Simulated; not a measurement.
Born–Oppenheimer molecular dynamics of CH8Ge (10 atoms, charge 0, multiplicity 1). It starts at the highest image of a converged band. Of that band: Neighbouring images differ by up to 2.9 eV, so the band resolves the path poorly. A vibrational analysis at the climbing image gives one clearly imaginary mode, 1856i cm⁻¹: a first-order saddle point.

Method: RKS r2SCANh/def2-SVP.

```json
{
  "ensemble": "NVE (velocity Verlet)",
  "time step": "0.5 fs",
  "steps asked": "200",
  "starting velocities drawn for": "100 K",
  "seed": "4722"
}
```

First frame:

```xyz
10
Properties=species:S:1:pos:R:3
Ge 0.095 -0.265 -0.002
C 0.013 -0.043 2.280
H -1.075 0.058 2.384
H 0.388 -0.689 3.095
H 0.510 0.932 2.345
H 1.440 0.039 -0.673
H -0.654 1.123 0.046
H -0.904 -1.214 -0.684
H 0.900 -1.791 0.684
H 0.527 -1.054 1.474
```

Question: What does the run give?

Answer: All steps were run.

```
steps done                                               : 200
time covered                                             : 100 fs
mean temperature over the second half                    : 3339 K
spread of the potential energy over the second half      : 10.8 meV per atom
mean potential energy of the second half above the start : -335.0 meV per atom
```

The conserved energy stayed within 0.41 meV per atom of its start (net change -0.21 meV per atom), so the integration is sound. The kinetic energy rose, since the run started high on the potential surface and went downhill. It ends in pieces (CH4 + GeH4), so much of that is their flight and rotation, not heat. A run of 0.1 ps of so small a system gives no equilibrium averages. The orbitals stay closed-shell, which can raise the energy where a bond breaks towards radicals; this wasn't checked here.

Question: What happens to the structure?

Answer: Between its relaxed ends the band would form Ge1–H9, C2–H10 and break Ge1–C2, H9–H10. These pairs go: Ge1–H9 1.86 → 1.45 Å, C2–H10 1.39 → 1.12 Å, Ge1–C2 2.29 → 6.99 Å, H9–H10 1.14 → 8.31 Å. In the last frame they stand as after the step (other bonds may differ from the relaxed reactants and products). Also parted: Ge1–H10 1.73 → 8.00 Å. It ends as CH4 + GeH4. Pairs count as bonded within 1.25 times the sum of covalent radii (0.12 Å more for H–H). This is one draw of velocities; another would differ in detail.

Question: How do temperature and energy run in time?

Answer: 
```csv
time (fs),T (K),potential energy less start (eV),conserved less start (meV/atom)
0,100,0.000,0.00
5,43,0.059,0.04
10,59,0.043,0.04
15,309,-0.215,0.07
20,807,-0.732,-0.01
25,1458,-1.404,0.11
30,2253,-2.226,0.07
35,2612,-2.598,0.02
40,2813,-2.804,0.18
45,3163,-3.167,0.02
50,3417,-3.431,-0.06
55,3190,-3.195,0.05
60,3292,-3.301,-0.08
65,3435,-3.448,0.01
70,3364,-3.375,-0.01
75,3204,-3.209,0.05
80,3318,-3.328,0.00
85,3435,-3.449,-0.06
90,3333,-3.344,-0.06
95,3268,-3.277,-0.15
100,3441,-3.457,-0.21
```

Run time: 6.9 min on 2 threads of Arm Neoverse V1, with other jobs on the host, peak memory 0.2 GiB.
